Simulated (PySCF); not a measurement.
GeFCl2Br, SMILES [F][Ge]([Cl])([Cl])[Br].

Coordinates come from a B3LYP-D3(BJ)/def2-SVP optimisation.

These are TDDFT-PBE/def2-SVPD (PySCF) values and carry that method's errors.

Vertical excitations. Isolated molecule, no solvent. State labels are in the subgroup Cs.

```csv
state,symmetry,energy (eV),λ (nm),f,main pairs
S1,A",4.52,275,0.004,HOMO→LUMO 99 %
S2,A',4.61,269,0.005,HOMO−1→LUMO 99 %
S3,A",5.00,248,0.008,HOMO−2→LUMO 98 %
S4,A",5.26,236,0.009,HOMO−3→LUMO 98 %
S5,A',5.42,229,0.034,HOMO−4→LUMO 93 %
S6,A',5.51,225,0.016,HOMO−5→LUMO 95 %
S7,A',6.53,190,0.055,HOMO−6→LUMO 87 %
S8,A",6.61,187,0.041,HOMO−7→LUMO 92 %
S9,A",7.08,175,0.000,HOMO→LUMO+1 99 %
S10,A',7.26,171,0.002,"HOMO−1→LUMO+1 66 %, HOMO→LUMO+3 31 %"
T1,A",4.17,298,0,HOMO→LUMO 100 %
T2,A',4.25,292,0,HOMO−1→LUMO 100 %
T3,A",4.67,266,0,HOMO−2→LUMO 100 %
T4,A",4.92,252,0,HOMO−3→LUMO 100 %
```
Triplets are in the Tamm–Dancoff approximation, which puts them higher than full response would, so one can lie above its singlet here.
